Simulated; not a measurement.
A set of 12 reactions (ligand exchange), with CCSD(T)/CBS values in kJ/mol:

```
                                                                                         reaction      ΔE
                  `[NH2][Al]([OH])[CH2][SiH3]` + `C=NCO` → `C=NCO[SiH3]` + `[CH3][Al]([NH2])[OH]`   -79.1
                                                       `B[Te]C` + `O[AsH2]` → `C[Te][AsH]O` + BH₃    20.5
                             `C=N[SiH2]N[SiH3]` + `[OH][SnH3]` → `[SiH3][O][SnH3]` + `C=N[SiH2]N`   -51.2
                                                               `OBNCS` + H₂Te → `OB[TeH]` + `NCS`    70.4
                                                                `COB(N)O` + H₂S → `COB(N)S` + H₂O    57.2
                                                    `COB(O)F` + `O[SiH3]` → `COB(F)O[SiH3]` + H₂O    -7.8
                                                   `C[SiH2]B(F)F` + CH₃OH → `COB(F)F` + `C[SiH3]`  -154.3
                                                 `N#C[SiH]1CS1` + H₂Se → `[SeH][SiH]1CS1` + `C#N`   -36.4
                                          `COCS[SiH3]` + `BO[SiH2]S` → `BO[SiH2]S[SiH3]` + `COCS`    -6.0
          `N[CH]([SiH3])[ZnH]` + `[OH][In]([OH])[SH]` → `[OH][In]([SH])[O][SiH3]` + `N[CH2][ZnH]`  -111.7
`[OH][Al]1[CH2][CH]1[SiH3]` + `[OH][AlH][CH2]F` → `F[CH2][AlH][O][SiH3]` + `[OH][Al]1[CH2][CH2]1`   -77.9
                                                `N[B]([SiH3])[GeH3]` + H–F → `NB(F)[SiH3]` + GeH₄  -122.4
```

Computed with an electronic-structure code on PBE0-D4/def2-TZVP structures; ΔE is electronic, products minus reactants. CBS: MP2 limit from def2 TZ/QZ plus the TZ coupled-cluster correction, frozen cores. This one scheme is used for every species. DFT in def2-TZVPP. B3LYP here is the variant with VWN-RPA as its local correlation; programs differ in this. Elements past krypton have def2 core potentials. For As, Ge, In, Se, Sn, Te outer-core shells are correlated without core-valence functions, which leaves a few kJ/mol of doubt a bond. Scalar relativity is left out up to krypton. One conformer a species, not always the lowest. Close contacts that the SMILES don't draw, and that count in the energies: H···Al 1.90 Å in `[OH][Al]1[CH2][CH]1[SiH3]`.

(1) Give the mean, mean absolute and largest difference (level minus CCSD(T)/CBS, kJ/mol) for: PBE-D4, r2SCAN-D4, PBE0-D4, B3LYP-D4, r2SCAN, PBE0, B3LYP, MP2/def2-TZVPP, CCSD/def2-TZVPP, HF/def2-QZVPP, SCS-MP2/def2-QZVPP, HF/CBS(def2), MP2/CBS(def2), CCSD/CBS(def2). (Best estimate.)

The largest T1 diagnostic in the set is 0.016, for `[OH][In]([OH])[SH]` (customary mark 0.02).

CCSD(T)/CBS is a level of theory with its own doubt, and the functionals carry their triple-zeta basis error, so these figures describe this set and don't rank the functionals.

## Answers

(1) Computed: 
```tsv
level	mean	mean absolute	largest
PBE-D4	6.7	7.8	23.3
r2SCAN-D4	1.3	4.4	-15.0
PBE0-D4	4.0	5.0	14.6
B3LYP-D4	-1.3	5.8	-14.7
r2SCAN	1.3	4.7	-16.7
PBE0	3.9	5.4	12.0
B3LYP	-1.4	7.9	-24.9
MP2/def2-TZVPP	-0.5	1.8	-7.2
CCSD/def2-TZVPP	-0.3	5.5	-10.5
HF/def2-QZVPP	-12.0	19.4	-48.8
SCS-MP2/def2-QZVPP	-3.1	4.3	-9.8
HF/CBS(def2)	-12.1	19.5	-49.0
MP2/CBS(def2)	-1.8	3.0	-6.3
CCSD/CBS(def2)	-1.6	2.5	-7.4
```

Wall-clock times of runs on species here (2 to 13 atoms): PBE-D4/def2-TZVPP single point (47 runs), 0.2 to 12 s each; B3LYP-D4/def2-TZVPP single point (47 runs), 0.25 to 8.5 s each; r2SCAN-D4/def2-TZVPP single point (47 runs), 0.45 to 12 s each; MP2/def2-QZVPP single point (33 runs), 4.3 to 39 s each; PBE0-D4/def2-TZVP relaxation (47 runs), 0.6 s to 2.1 min each; PBE0-D4/def2-TZVP vibrational analysis (36 runs), 0.8 s to 3.5 min each. They ran on 2 to 4 threads of various AMD EPYC, Arm Neoverse and Intel Xeon processors (where recorded). Some hosts were shared, so the times are rough. The program was a development build.
